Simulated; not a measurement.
A set of 12 reactions (substitution), with CCSD(T)/CBS values in kJ/mol:

| reaction | ΔE |
| --- | --- |
| `FC#C[SiH3]` + H₂S → `FC#CS` + SiH₄ | 93.6 |
| `C[Si](C)(S)Cl` + `C=NC(=N)O` → `C=N/C(O)=N\C` + `C[SiH](S)Cl` | 82.8 |
| `CC(C)C` + `CC(C)[O][Ge][OH]` → `CC(C)[O][Ge][O]C(C)C` + CH₄ | 17.5 |
| `CC(C)C` + `[OH][In]([F])[F]` → `C[O][In]([F])[F]` + `CCC` | 71.1 |
| `C=C/C=C/C` + `O[SiH](O)F` → `CO[SiH](O)F` + `C=CC=C` | 68.6 |
| `C=CCF` + NH₃ → `C=CCN` + H–F | -5.7 |
| `CN1COC1F` + `O[SiH](O)F` → `CO[SiH](O)F` + `FC1NCO1` | 40.8 |
| `[CH3][Zn][Te]C` + H₂Se → `C[SeH]` + `[CH3][Zn][TeH]` | 3.2 |
| `C[C@H]1[AlH][Si@@H]1C` + `N[Si](O)(F)Cl` → `CO[Si](N)(F)Cl` + `C[CH]1[AlH][SiH2]1` | 94.5 |
| `CC(=O)CC(=O)C(C)C` + `[F][AlH][SeH]` → `C[Se][AlH][F]` + `CCC(=O)CC(C)=O` | 15.1 |
| `CNB(N)O` + `[OH][GeH]([OH])[F]` → `C[O][GeH]([OH])[F]` + `NB(N)O` | 19.8 |
| `C=C[SiH2]O` + `F[Si](F)(F)[SeH]` → `C=C[Se][Si](F)(F)F` + `O[SiH3]` | 45.6 |

Computed with an electronic-structure code on PBE0-D4/def2-TZVP structures; ΔE is electronic, products minus reactants. CCSD(T)/CBS is the MP2 limit (def2-TZVPP, def2-QZVPP) plus CCSD(T) − MP2 in def2-TZVPP, frozen cores. This one scheme is used for every species. Double bonds are as drawn, so ΔE can hold a change between cis and trans. DFT in def2-TZVPP. B3LYP here is the variant with VWN-RPA as its local correlation; programs differ in this. Elements past krypton have def2 core potentials. For Ge, In, Se, Te outer-core shells are correlated without core-valence functions, which leaves a few kJ/mol of doubt a bond. Scalar relativity is left out up to krypton. One conformer a species, not always the lowest.

Question: Give the mean, mean absolute and largest difference (level minus CCSD(T)/CBS, kJ/mol) for: PBE-D4, r2SCAN-D4, ωB97M-V, B2PLYP, r2SCAN, PBE0, B3LYP, SCS-MP2/def2-TZVPP, CCSD/def2-TZVPP, CCSD(T)/def2-TZVPP, MP2/def2-QZVPP, HF/CBS(def2), MP2/CBS(def2), CCSD/CBS(def2). (Estimate.)

Answer: Computed: 
| level | mean | mean absolute | largest |
| --- | --- | --- | --- |
| PBE-D4 | -3.3 | 5.2 | -16.1 |
| r2SCAN-D4 | -0.9 | 3.7 | 14.3 |
| ωB97M-V | -0.7 | 3.1 | 10.3 |
| B2PLYP | -3.0 | 4.7 | 10.2 |
| r2SCAN | -0.9 | 3.9 | 15.2 |
| PBE0 | -1.8 | 5.0 | -11.5 |
| B3LYP | -4.9 | 8.2 | 16.9 |
| SCS-MP2/def2-TZVPP | -1.9 | 2.1 | -5.5 |
| CCSD/def2-TZVPP | -1.4 | 2.2 | -6.4 |
| CCSD(T)/def2-TZVPP | -1.3 | 1.8 | -4.7 |
| MP2/def2-QZVPP | 1.7 | 3.5 | 6.8 |
| HF/CBS(def2) | -5.6 | 10.2 | -18.8 |
| MP2/CBS(def2) | 2.3 | 4.2 | 8.0 |
| CCSD/CBS(def2) | -0.1 | 1.3 | 2.3 |

The largest T1 diagnostic in the set is 0.018, for `[OH][In]([F])[F]` (customary mark 0.02).

CCSD(T)/CBS is a level of theory with its own doubt, and the functionals carry their triple-zeta basis error, so these figures describe this set and don't rank the functionals.

Wall-clock times of runs on species here (2 to 23 atoms): PBE-D4/def2-TZVPP single point (45 runs), 0.2 to 9 s each on 2 to 4 threads, plus one NVIDIA H100 GPU for 5 of the runs; r2SCAN-D4/def2-TZVPP single point (45 runs), 0.45 to 10 s each on 2 to 4 threads, plus one NVIDIA H100 GPU for 5 of the runs; CCSD(T)/def2-QZVPP single point (8 runs), 0.75 to 12 s each on 2 threads, plus one NVIDIA H100 GPU for 2 of the runs; wB97M-V/def2-TZVPP single point (45 runs), 0.55 s to 2.9 min each on 2 to 4 threads, plus one NVIDIA H100 GPU for 5 of the runs; PBE0-D4/def2-TZVP relaxation (45 runs), 0.6 s to 1.8 min each on 2 to 4 threads, plus one NVIDIA H100 GPU for 6 of the runs; PBE0-D4/def2-TZVP vibrational analysis (36 runs), 1.2 s to 4 min each on 2 to 4 threads. They ran on various AMD EPYC, Arm Neoverse and Intel Xeon processors (where recorded). Some hosts and some GPUs were shared, and the program was a development build.
